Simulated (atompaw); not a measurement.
**Building the PAW (atompaw) potential for As (PBE, scalar-relativistic).**

Input for atompaw 4.2.0.5:

```
As 33
GGA-PBE scalarrelativistic loggrid 1500 logderivrange -3 5 201
4 4 3 0 0 0
4 1 2.5
0 0 0
c
c
c
v
c
c
v
c
1
2.20 1.90 1.85 1.65
y
0.05
n
y
0.55
n
bloechl sinc
bessel
PWSCFOUT
UPFDX 0.0125d0 UPFXMIN -7.d0 UPFZMESH 33.d0
END
```

Command:

```bash
atompaw < As.input > As.log
```

Output (summary file):

```
[... start of the log left out ...]
 Completed calculations for As (SC)

 Exchange-correlation type: GGA, Perdew-Burke-Ernzerhof

 Radial integration grid is logarithmic
 r0 =   2.5579037E-04 h =   8.4410822E-03   n =      1500 rmax =   8.0000000E+01

 Scalar relativistic calculation

 SCatom converged in   2 iterations
   nz     =  33.00
   delta  =       3.946150218041E-17

 Valence Electron Orbital energies:
  n  l      occupancy      energy
   4  0      2.0000000E+00 -1.3774109E+00
   4  1      2.5000000E+00 -6.6827790E-01

 Total energy
   Total                    :    -4521.35177574673708
   Valence                  :     -175.39238819592936

 PAW parameters:
       lmax =            1
         rc =    2.2132330134256661
        irc =         1075
   rc_shape =    1.9012202276975163
    rc_vloc =    1.8536732446462088
    rc_core =    1.6609988455633384

iter nodes cp cpmin cpmax 999 1 9.6149425E+00 -1.0000000E+02 1.0120733E+01
iter nodes del 999 1 4.1835484539797223
bsolv iter cp 1000 9.8968722943219802
iter nodes cp cpmin cpmax 1000 1 9.8968723E+00 -1.0000000E+02 1.0120733E+01
iter nodes del 1000 1 2.3266211040566054
terminating projector 1000
```

The run stopped because the iteration for the Blöchl projector did not settle.

The run took about 2.6 s on one core of a shared server CPU.
